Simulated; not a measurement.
Species: Po2+. Configuration: [Hg] 6p2.

All-electron calculation, scalar-relativistic Kohn-Sham, PBE, spin-unpolarised, spherical densities, point nucleus. Program: a radial shooting solver on a logarithmic mesh with Libxc functionals.

Energy parts (eV):
total: -603868.34
kinetic: 687782.01
electron-nucleus: -1510169.98
Hartree: 229465.41
exchange-correlation: -10945.78

Orbitals (lengths in bohr, moments of r in powers of bohr):
orbital  occ.  eigenvalue (eV)      <r^2>
1s          2        -93309.15  0.0003351
2s          2        -16855.46   0.005070
2p          6        -14375.68   0.004359
3s          2        -4104.809    0.03256
3p          6        -3399.091    0.03395
3d         10        -2702.598    0.02815
4s          2        -968.8313     0.1544
4p          6        -737.7339     0.1775
4d         10        -477.3661     0.1979
4f         14        -191.5626     0.2190
5s          2        -190.2773     0.7328
5p          6        -124.5413     0.9537
5d         10         -51.4729      1.569
6s          2         -33.9683      4.351
6p          2         -21.1570      6.916

The highest occupied level is 6p at -21.157 eV. Summed over all electrons, <r^2> = 52.42 bohr^2, which gives a Langevin (diamagnetic) susceptibility term of -41.5 x 10^-6 cm^3/mol. The density falls to 0.001 e/bohr^3 at r = 4.02 bohr.

Cost: the calculation behind this took 0.18 s of wall time on one thread (processor not recorded).
